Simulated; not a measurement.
Results of a calculation; reference values are marked as such.
Species: the rutherfordium ion Rf3+. Configuration: [Hg] 5f14 6p5 7s1 6d1 (not the ground configuration).

Level of theory: Dirac Kohn-Sham, OLYP, spin-unpolarised, spherical densities, point nucleus; open shells are shared between the two j in proportion to 2j + 1 (a radial shooting solver on a logarithmic mesh with Libxc functionals).

Energy parts (hartree):
part                        energy
total                  -38787.6741
kinetic                 52049.8761
electron-nucleus      -104270.5500
Hartree                 14050.8605
exchange-correlation     -617.8606

Orbitals (lengths in bohr, moments of r in powers of bohr; r(max) is where P^2 peaks):
orbital     occ.  eigenvalue (hartree)   <1/r>      <r^2>    r(max)       <r^4>
1s1/2          2             -5799.143   158.3  0.0001799  0.006308   9.758e-08
2s1/2          2             -1139.051   41.24   0.002595   0.03963  0.00001235
2p1/2          2             -1101.446   40.97   0.001734   0.02710   6.779e-06
2p3/2          4             -836.5422   26.31   0.002888   0.03777  0.00001646
3s1/2          2             -299.2129   14.67    0.01696    0.1130   0.0004407
3p1/2          2             -282.3681   14.52    0.01505    0.1038   0.0003656
3p3/2          4             -219.3673   10.61    0.02105    0.1247   0.0006944
3d3/2          4             -194.5365   10.52    0.01554   0.09484   0.0004250
3d5/2          6             -182.8603   9.850    0.01709    0.1001   0.0005045
4s1/2          2             -82.38887   6.271    0.07690    0.2504    0.008460
4p1/2          2             -74.58667   6.139    0.07562    0.2456    0.008370
4p3/2          4             -57.16974   4.803     0.1007    0.2845     0.01468
4d3/2          4             -45.37147   4.635    0.09702    0.2707     0.01436
4d5/2          6             -42.36520   4.398     0.1044    0.2812     0.01656
4f5/2          6             -26.80666   4.171    0.09241    0.2327     0.01464
4f7/2          8             -25.95149   4.083    0.09577    0.2371     0.01566
5s1/2          2             -20.40823   2.863     0.3080    0.5051      0.1323
5p1/2          2             -17.12749   2.742     0.3260    0.5140      0.1506
5p3/2          4             -12.45169   2.224     0.4347    0.5903      0.2683
5d3/2          4              -7.78240   2.008     0.5136    0.6193      0.3935
5d5/2          6              -7.10147   1.911     0.5566    0.6425      0.4632
6s1/2          2              -3.99369   1.207      1.429     1.044       2.907
6p1/2    1.66667              -2.96466   1.086      1.722     1.120       4.333
6p3/2    3.33333              -2.16743  0.8724      2.464     1.326       8.920
5f5/2          6              -1.85989   1.443     0.9918    0.7339       1.850
5f7/2          8              -1.74759   1.402      1.051    0.7495       2.099
6d3/2        0.4              -1.06291  0.6330      4.589     1.682       33.78
7s1/2          1              -1.04597  0.4773      7.996     2.430       91.19
6d5/2        0.6              -1.00172  0.5988      5.078     1.768       41.29
7p1/2          0              -0.81404  0.4060      10.86     2.803       168.6
7p3/2          0              -0.69825  0.3452      14.56     3.333       295.1
7d3/2          0              -0.45396  0.2659      25.45     4.595       891.7
7d5/2          0              -0.44132  0.2611      26.69     4.720       981.9
6f5/2          0              -0.39009  0.2639      22.52     4.128       748.1
6f7/2          0              -0.38789  0.2619      22.89     4.167       769.9

The highest occupied level is 6d5/2 at -27.258 eV. Summed over all electrons, <r^2> = 52.96 bohr^2, which gives a Langevin (diamagnetic) susceptibility term of -41.9 x 10^-6 cm^3/mol.

Cost: the calculation behind this needed 0.35 s of wall time on one thread (processor not recorded).
